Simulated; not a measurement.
Hs2+, configuration [Rn] 5f14 6d5 7s1 (the NIST ground configuration).

Calculated with a radial shooting solver on a logarithmic mesh with Libxc functionals: Dirac Kohn-Sham, exchange-only PBE, spin-unpolarised, spherical densities, point nucleus; open shells fill j = l - 1/2 first.

Energy parts (hartree):
total: -42957.0312
kinetic: 60012.6512
electron-nucleus: -117740.0120
Hartree: 15417.4690
exchange: -647.1394

Orbitals (lengths in bohr, moments of r in powers of bohr; r(max) is where P^2 peaks; r(90%) holds 90 % of the orbital's charge):
| orbital | occ. | eigenvalue (hartree) | <r> | r(90%) | <r^4> | r(max) |
|---|---|---|---|---|---|---|
| 1s1/2 | 2 | -6413.329 | 0.01044 | 0.0198 | 7.715e-08 | 0.005743 |
| 2s1/2 | 2 | -1280.687 | 0.04296 | 0.0692 | 9.520e-06 | 0.03694 |
| 2p1/2 | 2 | -1239.193 | 0.03382 | 0.0589 | 5.138e-06 | 0.02477 |
| 2p3/2 | 4 | -913.3273 | 0.04655 | 0.0759 | 0.00001386 | 0.03612 |
| 3s1/2 | 2 | -339.6098 | 0.1134 | 0.169 | 0.0003422 | 0.1060 |
| 3p1/2 | 2 | -321.1704 | 0.1055 | 0.161 | 0.0002817 | 0.09702 |
| 3p3/2 | 4 | -242.9992 | 0.1282 | 0.193 | 0.0005764 | 0.1191 |
| 3d3/2 | 4 | -216.5525 | 0.1095 | 0.171 | 0.0003497 | 0.09032 |
| 3d5/2 | 6 | -202.6569 | 0.1158 | 0.179 | 0.0004210 | 0.09580 |
| 4s1/2 | 2 | -95.18129 | 0.2439 | 0.350 | 0.006500 | 0.2348 |
| 4p1/2 | 2 | -86.58937 | 0.2403 | 0.349 | 0.006380 | 0.2298 |
| 4p3/2 | 4 | -64.65183 | 0.2823 | 0.407 | 0.01186 | 0.2706 |
| 4d3/2 | 4 | -51.93893 | 0.2742 | 0.405 | 0.01141 | 0.2567 |
| 4d5/2 | 6 | -48.28031 | 0.2856 | 0.421 | 0.01330 | 0.2674 |
| 4f5/2 | 6 | -31.55620 | 0.2655 | 0.405 | 0.01129 | 0.2199 |
| 4f7/2 | 8 | -30.49702 | 0.2709 | 0.412 | 0.01213 | 0.2244 |
| 5s1/2 | 2 | -24.05634 | 0.4867 | 0.685 | 0.09784 | 0.4707 |
| 5p1/2 | 2 | -20.37164 | 0.4978 | 0.706 | 0.1097 | 0.4776 |
| 5p3/2 | 4 | -14.28972 | 0.5825 | 0.826 | 0.2052 | 0.5558 |
| 5d3/2 | 4 | -9.11135 | 0.6226 | 0.900 | 0.2856 | 0.5786 |
| 5d5/2 | 6 | -8.23852 | 0.6492 | 0.938 | 0.3381 | 0.6014 |
| 5f5/2 | 6 | -2.27136 | 0.7939 | 1.21 | 0.9717 | 0.6647 |
| 5f7/2 | 8 | -2.10661 | 0.8146 | 1.25 | 1.090 | 0.6784 |
| 6s1/2 | 2 | -4.47867 | 1.025 | 1.45 | 1.945 | 0.9531 |
| 6p1/2 | 2 | -3.25471 | 1.112 | 1.59 | 2.793 | 1.013 |
| 6p3/2 | 4 | -2.12836 | 1.360 | 1.95 | 6.353 | 1.217 |
| 6d3/2 | 4 | -0.83642 | 1.855 | 2.79 | 26.34 | 1.522 |
| 6d5/2 | 1 | -0.75606 | 1.981 | 2.99 | 34.50 | 1.615 |
| 7s1/2 | 1 | -0.83618 | 2.536 | 3.64 | 75.72 | 2.249 |
| 7p1/2 | 0 | -0.58812 | 3.022 | 4.38 | 156.3 | 2.634 |
| 7p3/2 | 0 | -0.46605 | 3.660 | 5.25 | 323.9 | 3.262 |

The highest occupied level is 6d5/2 at -20.573 eV. For comparison, the ionisation energy in NIST's Atomic Spectra Database is 29.3 eV (semi-empirical). In exact Kohn-Sham theory the highest level is minus the ionisation energy, but local and semilocal functionals leave it too shallow, through self-interaction and a potential that decays too fast; potentials with the right tail come closer. The density falls to 0.001 e/bohr^3 at r = 4.02 bohr. Summed over all electrons, <r^2> = 61.94 bohr^2, which gives a Langevin (diamagnetic) susceptibility term of -49.1 x 10^-6 cm^3/mol.

Beside tabulated values, note that spin-unpolarised runs miss the spin-polarisation part of the exchange energy of open shells.

The run behind this took 0.33 s of wall time on one thread (processor not recorded).
